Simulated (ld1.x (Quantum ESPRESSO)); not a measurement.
# Plane-wave convergence, PAW potential for nitrogen

* Element: N (Z = 7)
* Generator: ld1.x (Quantum ESPRESSO) 7.5
* Type: PAW
* Functional: PBE
* Relativity: scalar-relativistic
* Frozen core: [He]
* Valence charge: 5
* Reference configuration: 2s1.75 2p3.25
* Partial waves: 2s (bound): rcut 1.00, rcutus 1.10 bohr; 2s channel at -1.05 Ry: rcut 1.00, rcutus 1.10 bohr; 2p (bound): rcut 1.95, rcutus 2.60 bohr; 2p channel at -0.25 Ry: rcut 1.95, rcutus 2.60 bohr; 3d channel at 0.4 Ry: rcut 2.10, rcutus 2.65 bohr; 3d channel at 3.05 Ry: rcut 2.10, rcutus 2.65 bohr
* Local potential: all-electron potential smoothed inside 1.50 bohr (lloc = -1)
* Core correction: a·sin(br)/r model core, default radius (ld1.x builds one for every PAW set, though the input has nlcc=.false.)
* Augmentation charge: BESSEL, radius 0.80 bohr

The pseudo-atom Hamiltonian at the reference potential is diagonalised in spherical Bessel functions j_l(qr) that vanish at 20 bohr, with q² up to the cutoff. All-electron valence levels (Ry): 2s -1.3743, 2p -0.5291.

How do the lowest levels (Ry) of each channel move with the cutoff, and are there ghosts?

| cutoff (Ry) | s #1 | p #1 | d #1 | f #1 | f #2 | Σ f·Δε (mRy) |
| --- | --- | --- | --- | --- | --- | --- |
| 8 | -1.3523 | -0.5228 | 0.0768 | 0.1195 | 0.2581 | 59.0 |
| 10 | -1.3662 | -0.5279 | 0.0768 | 0.1195 | 0.2581 | 18.2 |
| 12 | -1.3717 | -0.5289 | 0.0768 | 0.1195 | 0.2581 | 5.3 |
| 18 | -1.3741 | -0.5290 | 0.0768 | 0.1195 | 0.2581 | 0.7 |
| 21 | -1.3741 | -0.5291 | 0.0768 | 0.1195 | 0.2581 | 0.5 |
| 25 | -1.3741 | -0.5291 | 0.0768 | 0.1195 | 0.2581 | 0.4 |
| 400 | -1.3744 | -0.5291 | 0.0768 | 0.1195 | 0.2581 | 0.0 |

Result: no extra level below or beside the all-electron valence levels (s, p, d, f tested); 10 mRy is reached at 12 Ry and 1 mRy at 18 Ry.

Test run stopped at test 4 of 7 (negative rho).

Time and hardware: the calculation behind this took 1.8 s of wall time on one thread (processor not recorded).
